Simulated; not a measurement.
Harmonic frequencies (cm⁻¹) at PBE0-D4/def2-TZVP from the program: 69, 201, 232, 244, 261, 289, 403, 415, 508, 598, 629, 883, 992, 1072, 1107, 1155, 1323, 1378, 1426, 1466, 1475, 2132, 3053, 3140, 3168, 3822, 3864.

Each molecule was computed in one conformer, which needn't be the lowest.

Which molecule is it?
A. `[SiH3]B[CH2][InH2]`
B. `[SiH3][SiH2]BCl`
C. `BCOC(F)F`
D. `CC(O)(O)[TeH]`

D.

Wall-clock times of runs on species here: PBE0-D4/def2-TZVP vibrational analysis (4 runs), 2.1 to 4.7 min each. They ran on 2 to 4 threads of various Arm Neoverse and Intel Xeon processors. Shared hosts; development build.
